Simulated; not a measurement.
Coulomb parameter of the 6d shell of the dubnium ion Db+ in the model configuration [Rn] 5f14 6d1 7s2 7p1, as a second difference U = [E(n + 0.25) + E(n - 0.25) - 2 E(n)] / (0.25)^2 with all orbitals relaxed. "Bare": the charge of the atom changes with n. "Screened": the 7p shell takes up the change at fixed total charge, which measures U(6d,6d) + U(7p,7p) - 2 U(6d,7p). All-electron calculation, scalar-relativistic Kohn-Sham, r2SCAN, spin-unpolarised, spherical densities, finite nucleus; meta-GGA in the generalised Kohn-Sham scheme; Fermi nuclear charge, rms radius 5.96 fm (estimated from 0.836 A^(1/3) + 0.57 fm). Program: a radial shooting solver on a logarithmic mesh with Libxc functionals.

| case | configuration | E - E(n) (eV) |
|---|---|---|
| start | [Rn] 5f14 6d1 7s2 7p1 | 0.000 |
| bare +0.25 | [Rn] 5f14 6d1.25 7s2 7p1 | -2.996 |
| bare -0.25 | [Rn] 5f14 6d0.75 7s2 7p1 | 3.542 |
| screened +0.25 | [Rn] 5f14 6d1.25 7s2 7p0.75 | -1.287 |
| screened -0.25 | [Rn] 5f14 6d0.75 7s2 7p1.25 | 1.357 |

U(bare) = 8.737 eV, U(screened by 7p) = 1.122 eV, against the Slater integral F0(6d,6d) = 11.281 eV with frozen orbitals.

Time and hardware: 5 timed runs behind this took 0.26 to 0.28 s of wall time each (median 0.27 s), on one thread (processor not recorded).
